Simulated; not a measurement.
`B[SiH2][SiH](N)F` + `OBOCF` → `B[SiH2]BO` + `N[SiH](F)OCF`  (redistribution)

Computed with an electronic-structure code on PBE0-D4/def2-TZVP structures; ΔE is electronic, products minus reactants. CCSD(T)/CBS adds triple-zeta CCSD(T) − MP2 to the extrapolated MP2 energy (def2 sets, frozen cores). Each species was taken in one conformer, which may not be the lowest.

`B[SiH2][SiH](N)F`:

```xyz
12

B     0.085    0.404    2.052
Si   -0.933   -0.779    0.825
Si   -0.346    0.148   -1.261
N     1.341    0.060   -1.434
F    -0.931    1.649   -1.273
H     1.259    0.234    2.216
H    -0.412    1.368    2.552
H    -0.477   -2.197    0.809
H    -2.414   -0.732    0.967
H    -0.944   -0.511   -2.448
H     1.795    0.128   -2.331
H     1.977    0.229   -0.674
```

`OBOCF`:

```xyz
9

O    -1.424    1.315    1.219
B    -0.935    0.381    0.379
O     0.407    0.371    0.097
C     0.952   -0.629   -0.683
F     1.389   -1.648    0.121
H    -0.740    1.891    1.575
H    -1.680   -0.408   -0.122
H     1.818   -0.225   -1.210
H     0.214   -1.048   -1.375
```

`B[SiH2]BO`:

Z-matrix (Å, degrees):
```
Si
B 1 2.046
B 1 1.995 2 104.5
H 1 1.491 2 108.8 3 120.8
H 1 1.496 2 108.9 3 -120.9
O 2 1.349 1 122.6 3 105.7
H 2 1.199 1 121.7 3 -73.5
H 3 1.196 1 121.2 2 -90.9
H 3 1.196 1 120.9 2 83.9
H 6 0.962 2 114.2 1 1.3
```

`N[SiH](F)OCF`:

Z-matrix (Å, degrees):
```
Si
F 1 1.601
O 1 1.644 2 105.3
N 1 1.682 2 115.1 3 116.3
H 1 1.472 2 106.0 3 -122.1
C 3 1.374 1 125.5 2 -36.2
H 4 1.005 1 122.1 2 88.0
H 4 1.006 1 123.2 2 -75.8
F 6 1.376 3 110.2 1 -70.4
H 6 1.095 3 111.9 1 48.6
H 6 1.092 3 108.4 1 172.2
```

| level | ΔE (kJ/mol) |
| --- | --- |
| HF/def2-TZVPP | 33.2 |
| CCSD(T)/def2-TZVPP | 38.3 |
| SCS-MP2/def2-QZVPP | 35.0 |
| HF/CBS(def2) | 31.9 |

**Question.** What does CCSD(T)/CBS give? (An estimate is asked.)

**Answer.** The calculation gave: +37.7 kJ/mol. The listed levels differ from it by -4.5, 0.6, -2.7, -5.8 kJ/mol.

Largest T1 diagnostic among the species: 0.016.

In def2-TZVPP, CCSD(T) changes the Hartree–Fock value by +5.1 kJ/mol (the triples alone add +1.4 kJ/mol) and MP2 changes it by +5.1 kJ/mol.

CCSD(T)/CBS has its own doubt, a few kJ/mol and more with outer-core shells, so smaller differences from it don't rank the levels.

Wall-clock times of runs on species here (9 to 12 atoms): PBE0-D4/def2-TZVPP single point (4 runs), 2.1 to 5.5 s each; MP2/def2-QZVPP single point (4 runs), 17 to 38 s each; PBE0-D4/def2-TZVP relaxation (4 runs), 26 to 64 s each; PBE0-D4/def2-TZVP vibrational analysis (3 runs), 89 s to 4.3 min each; CCSD(T)/def2-TZVPP single point (4 runs), 48 s to 5.3 min each. They ran on 2 to 4 threads of Arm Neoverse V2 or Intel Xeon Platinum 8488C. The hosts were shared, so the times are rough. The program was a development build.
